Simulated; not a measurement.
Reactions of C2H7BFNS, SMILES `CN(C)B(F)S`.

Computed with an electronic-structure code on PBE0-D4/def2-TZVP structures; ΔE is electronic, products minus reactants. CCSD(T)/CBS adds triple-zeta CCSD(T) − MP2 to the extrapolated MP2 energy (def2 sets, frozen cores). This one scheme is used for every species. Functionals use def2-TZVPP. B3LYP here is the variant with VWN-RPA as its local correlation; programs differ in this. def2 core potentials past Kr. For Ge, Sn outer-core shells are correlated without core-valence functions, which leaves a few kJ/mol of doubt a bond. Scalar relativity is left out up to krypton. One conformer a species, not always the lowest.

```tsv
reaction	CCSD/CBS(def2) (kJ/mol)	ωB97M-V (kJ/mol)	ωB97X-V (kJ/mol)	B3LYP-D4 (kJ/mol)	CCSD(T)/CBS(def2) (kJ/mol)
`CN(C)B(F)S` + `FCS` → `CSCF` + `CNB(F)S`	-22	-22	-21	-21	-21
`CN(C)B(F)S` + `[SH][SnH2][Cl]` → `C[S][SnH2][Cl]` + `CNB(F)S`	-10	-9	-8	-10	-10
`CN(C)B(F)S` + `C[SiH2][SiH2]S` → `C[SiH2]B(F)S` + `CN(C)[SiH2]S`	82	81	83	83	81
`CN(C)B(F)S` + `N[Si]Cl` → `FB(S)Cl` + `CN(C)[Si]N`	86	85	82	83	83
`CN(C)B(F)S` + `C[CH2][Ge][OH]` → `CCB(F)S` + `C[N](C)[Ge][OH]`	23	22	20	18	21
```

Largest T1 diagnostic: 0.014, for `C[N](C)[Ge][OH]`.

Wall-clock times of runs on species here: PBE0-D4/def2-TZVP vibrational analysis (12 runs), 27 s to 5.9 min each. They ran on 2 to 4 threads of various Arm Neoverse and Intel Xeon processors (where recorded). Some shared hosts; development build.
